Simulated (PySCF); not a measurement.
C2H12OSi3, SMILES O[Si@@H]([SiH3])CC[SiH3]. Atoms are numbered in the order given.

```xyz
18

O     -0.6412     0.0582    -1.5793
Si    -0.8848     0.1687     0.0761
Si    -2.6529    -1.2892     0.5601
C      0.6594    -0.3330     1.0390
C      1.8527     0.6266     0.9528
Si     2.5817     0.9185    -0.7657
H     -0.1133     0.7555    -1.9827
H     -1.2402     1.5778     0.4601
H     -2.9440    -1.2613     2.0293
H     -2.2852    -2.6905     0.1851
H     -3.8950    -0.9027    -0.1766
H      0.3533    -0.4623     2.0937
H      0.9439    -1.3401     0.6855
H      2.6844     0.2629     1.5825
H      1.5842     1.6164     1.3629
H      1.6509     1.7328    -1.6171
H      3.8593     1.6854    -0.6536
H      2.8426    -0.3722    -1.4714
```
Charge 0, spin multiplicity 1.

Coordinates come from a PBE0-D3(BJ)/def2-SVP optimisation. The structure was generated by enumeration; whether it is a known compound was not checked. One conformer was computed; it need not be the lowest.

All values below come from PBE/def2-TZVP in PySCF.

ESP charges are fitted to the potential on shells at 1.4 to 2.0 van der Waals radii. Atomic charges (e):

| atom | IAO | Mulliken | meta-Löwdin | ESP fit | Löwdin |
|---|---|---|---|---|---|
| O1 | -0.77 | -0.47 | -0.73 | -0.59 | -0.11 |
| Si2 | 0.84 | 0.34 | 0.74 | 0.53 | 0.04 |
| Si3 | 0.22 | 0.00 | 0.14 | -0.07 | 0.12 |
| C4 | -0.55 | -0.28 | -0.45 | -0.32 | -0.41 |
| C5 | -0.53 | -0.29 | -0.42 | -0.20 | -0.43 |
| Si6 | 0.56 | 0.12 | 0.42 | 0.19 | 0.23 |
| H7 | 0.36 | 0.29 | 0.34 | 0.37 | 0.16 |
| H8 | -0.14 | -0.06 | -0.11 | -0.13 | -0.03 |
| H9 | -0.09 | -0.02 | -0.06 | -0.03 | -0.03 |
| H10 | -0.08 | -0.01 | -0.06 | 0.00 | -0.03 |
| H11 | -0.08 | -0.01 | -0.05 | 0.00 | -0.02 |
| H12 | 0.15 | 0.12 | 0.13 | 0.10 | 0.15 |
| H13 | 0.15 | 0.13 | 0.12 | 0.13 | 0.15 |
| H14 | 0.15 | 0.13 | 0.13 | 0.10 | 0.15 |
| H15 | 0.15 | 0.13 | 0.12 | 0.10 | 0.15 |
| H16 | -0.13 | -0.06 | -0.10 | -0.07 | -0.04 |
| H17 | -0.10 | -0.02 | -0.08 | -0.06 | -0.03 |
| H18 | -0.10 | -0.02 | -0.08 | -0.05 | -0.03 |

Question: Give the Mayer and Wiberg (Löwdin basis) orders of the bonds. (An estimate is asked for; the answer gives what the named calculation found.)

Answer: 
| bond | Mayer | Wiberg |
|---|---|---|
| O1–Si2 | 1.21 | 1.65 |
| Si2–Si3 | 0.96 | 1.10 |
| Si2–C4 | 0.96 | 1.13 |
| C4–C5 | 0.99 | 1.28 |
| C5–Si6 | 1.02 | 1.19 |
| O1–H7 | 0.87 | 1.01 |
| Si2–H8 | 0.89 | 0.89 |
| Si3–H9 | 0.94 | 0.96 |
| Si3–H10 | 0.94 | 0.96 |
| Si3–H11 | 0.94 | 0.96 |
| C4–H12 | 0.92 | 0.83 |
| C4–H13 | 0.93 | 0.83 |
| C5–H14 | 0.92 | 0.83 |
| C5–H15 | 0.93 | 0.84 |
| Si6–H16 | 0.92 | 0.93 |
| Si6–H17 | 0.95 | 0.95 |
| Si6–H18 | 0.95 | 0.95 |
